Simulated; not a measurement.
`CC(C)BCl`, relaxed with RKS PBE0-D4/def2-TZVP from a PBE-D4/def2-SVP geometry. The force threshold is 0.005 eV/Å; the program also tests the step.

Charge 0, multiplicity 1.

Start:

```xyz
13

C    -0.283   -1.153    0.806
C     0.210   -0.138   -0.230
C    -0.949    0.599   -0.932
B     1.343    0.847    0.221
Cl    2.245    0.631    1.722
H     0.556   -1.707    1.271
H    -0.831   -0.646    1.628
H    -0.976   -1.893    0.354
H     0.764   -0.696   -1.035
H    -0.585    1.297   -1.713
H    -1.539    1.193   -0.203
H    -1.648   -0.116   -1.413
H     1.693    1.782   -0.475
```

(1) By how much does the energy fall, and how many steps does the optimiser take? (An estimate is asked.)

(2) Which bonds change most? (An estimate is asked.)

(3) Give the relaxed structure. (Estimate.)

## Answers

(1) The program gave: 0.05 eV, in 13 steps, 1 of them rejected.

(2) The program gave: B4–H13 from 1.217 to 1.195 Å; C2–H9 from 1.125 to 1.106 Å; C3–H12 from 1.110 to 1.093 Å; C1–H7 from 1.110 to 1.094 Å.

(3) The calculation gave: 
```xyz
13

C    -0.268   -1.159    0.785
C     0.225   -0.158   -0.250
C    -0.935    0.603   -0.905
B     1.335    0.836    0.205
Cl    2.094    0.753    1.780
H     0.552   -1.737    1.214
H    -0.772   -0.649    1.611
H    -0.982   -1.859    0.344
H     0.730   -0.714   -1.061
H    -0.586    1.289   -1.680
H    -1.484    1.189   -0.164
H    -1.644   -0.093   -1.362
H     1.735    1.699   -0.518
```

Wall times of runs on this molecule (13 atoms): PBE0-D4/def2-SVP single point, 1.1 s; PBE0-D4/def2-TZVP relaxation, 49 s; PBE0-D4/def2-TZVP vibrational analysis, 3.2 min. They ran on 4 threads of Arm Neoverse V1. The hosts were shared, so the times are rough. The program was a development build.
